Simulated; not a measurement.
The indium ion In4+, configuration [Kr] 4d9 (the NIST ground configuration). Calculated with a radial shooting solver on a logarithmic mesh with Libxc functionals: Dirac Kohn-Sham, PBEsol, spin-unpolarised, spherical densities, finite nucleus; open shells are shared between the two j in proportion to 2j + 1; Fermi nuclear charge, rms radius 4.6156 fm.

Normalised radial functions P(r) = r R(r) (large component), r in bohr:

r	3d5/2	4p1/2
0.002236	0.0000	0.0066
0.002888	0.0001	0.0095
0.003761	0.0002	0.0140
0.004897	0.0004	0.0208
0.006326	0.0008	0.0308
0.008237	0.0017	0.0461
0.01064	0.0035	0.0681
0.01385	0.0073	0.1008
0.01804	0.0151	0.1465
0.0233	0.0298	0.2051
0.03035	0.0588	0.2791
0.0392	0.1103	0.3561
0.05104	0.2033	0.4217
0.06646	0.3573	0.4386
0.08585	0.5832	0.3655
0.1118	0.8992	0.1621
0.1444	1.2563	-0.1488
0.188	1.5940	-0.4906
0.2448	1.7759	-0.6695
0.3163	1.6995	-0.5121
0.4118	1.3521	0.0179
0.532	0.8747	0.6779
0.6927	0.4279	1.1478
0.902	0.1502	1.1675
1.165	0.0369	0.8410
1.517	0.0053	0.4295
1.96	0.0004	0.1568
2.552	0.0000	0.0357
3.323	0.0000	0.0046

3d5/2: eigenvalue -478.34 eV, 0 radial nodes, <r> = 0.326 bohr, 90 % of the charge inside 0.514 bohr. 4p1/2: eigenvalue -130.54 eV, 2 radial nodes at r = 0.129, 0.409 bohr, <r> = 0.893 bohr, 90 % of the charge inside 1.31 bohr.

The calculation behind this took 0.1 s on one thread of Arm Neoverse V2. The host was shared, so the time is rough.
